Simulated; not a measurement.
C13H30Si13, a nanocrystal cut from zinc blende SiC (hydrogen-capped), relaxed as a singlet with RKS PBE-D4/def2-SVP, starting from the GFN2-xTB geometry. Force threshold 0.03 eV/Å.

Single mean-field runs in def2-SVP are fitted with def2-universal-jkfit.

Start:

Cartesian coordinates in Å:
```
Si -1.772 -0.472 1.520
Si 0.295 1.383 2.961
Si 0.270 -1.688 3.538
Si 0.549 -2.266 0.487
Si 2.623 -0.417 1.926
Si -1.770 2.601 0.930
Si -3.830 0.731 -0.490
Si -1.495 -1.059 -1.520
Si -1.492 2.012 -2.119
Si 0.570 0.796 -0.101
Si 2.902 -1.012 -1.146
Si 0.854 0.199 -3.161
Si 0.822 -2.866 -2.562
C -0.784 -0.174 3.122
C -2.846 1.042 1.095
C -0.800 2.878 2.540
C -0.542 -0.757 0.098
C 1.516 1.076 1.541
C 1.487 -1.929 2.110
C 1.764 -2.523 -0.958
C 3.827 -0.698 0.483
C -0.554 2.297 -0.495
C -2.575 0.469 -1.880
C -0.235 -1.340 -2.921
C -0.245 1.707 -3.521
C 1.797 0.480 -1.538
H -2.650 -1.662 1.702
H 1.021 1.651 4.230
H -0.576 -2.884 3.719
H 0.993 -1.486 4.811
H -0.285 -3.490 0.648
H 3.400 -0.187 3.173
H -2.613 3.794 0.656
H -4.707 -0.448 -0.342
H -4.711 1.879 -0.792
H -2.368 -2.259 -1.396
H -2.328 3.193 -2.459
H 3.890 -1.234 -2.234
H 1.800 0.001 -4.289
H -0.019 -4.073 -2.433
H 1.762 -3.119 -3.673
H -1.492 -0.018 3.935
H -3.553 1.197 1.909
H -1.493 3.065 3.357
H -0.187 3.771 2.453
H 2.148 1.957 1.432
H 2.104 -2.798 2.334
H 2.380 -3.393 -0.734
H 4.474 -1.543 0.706
H 4.482 0.163 0.375
H 0.075 3.180 -0.607
H -3.123 0.287 -2.804
H -0.787 -1.518 -3.843
H -0.777 1.557 -4.457
H 0.374 2.589 -3.663
H 2.431 1.359 -1.652
```

| step | energy (eV) | largest force component (eV/Å) | SCF passes |
| --- | --- | --- | --- |
| 1 | -116279.8857 | 0.992 | 20 |
| 2 | -116280.1402 | 0.321 | 20 |
| 3 | -116280.1649 | 0.033 | 20 |
| 4 | -116280.1652 | 0.020 | 14 |

Force components are those of the run's own axes.

End:

```xyz
56

Si   -1.769   -0.460    1.524
Si    0.291    1.389    2.956
Si    0.272   -1.686    3.541
Si    0.561   -2.261    0.487
Si    2.628   -0.417    1.917
Si   -1.762    2.601    0.938
Si   -3.831    0.735   -0.491
Si   -1.491   -1.049   -1.529
Si   -1.483    2.010   -2.124
Si    0.566    0.790   -0.101
Si    2.906   -1.007   -1.138
Si    0.848    0.208   -3.161
Si    0.827   -2.865   -2.563
C    -0.788   -0.168    3.128
C    -2.850    1.049    1.102
C    -0.803    2.882    2.547
C    -0.542   -0.757    0.097
C     1.507    1.068    1.532
C     1.495   -1.933    2.113
C     1.774   -2.525   -0.954
C     3.835   -0.703    0.485
C    -0.551    2.284   -0.491
C    -2.577    0.471   -1.890
C    -0.237   -1.338   -2.931
C    -0.249    1.708   -3.529
C     1.786    0.477   -1.530
H    -2.650   -1.676    1.690
H     1.051    1.630    4.240
H    -0.599   -2.908    3.707
H     1.014   -1.473    4.839
H    -0.303   -3.490    0.646
H     3.385   -0.173    3.202
H    -2.626    3.801    0.625
H    -4.712   -0.481   -0.336
H    -4.724    1.913   -0.799
H    -2.370   -2.270   -1.386
H    -2.348    3.211   -2.432
H     3.882   -1.229   -2.270
H     1.828   -0.016   -4.289
H    -0.043   -4.090   -2.413
H     1.790   -3.122   -3.697
H    -1.518   -0.009    3.954
H    -3.569    1.202    1.939
H    -1.515    3.064    3.382
H    -0.171    3.792    2.452
H     2.149    1.971    1.406
H     2.125   -2.825    2.334
H     2.403   -3.414   -0.717
H     4.487   -1.575    0.713
H     4.500    0.182    0.375
H     0.104    3.179   -0.604
H    -3.135    0.280   -2.836
H    -0.806   -1.520   -3.871
H    -0.799    1.545   -4.482
H     0.386    2.610   -3.669
H     2.426    1.384   -1.637
```

By distances, no bond broke or formed. The bond that changes most is Si13–H40, from 1.48 to 1.51 Å (atoms count from 1).

No frequencies were taken in this run, so the end may be a saddle point.

Hardware: 2 threads of AMD EPYC 7R13 on a shared host and a share (18 GiB) of an NVIDIA H100 80GB HBM3. Wall time 29 s, peak host memory 1.1 GiB.
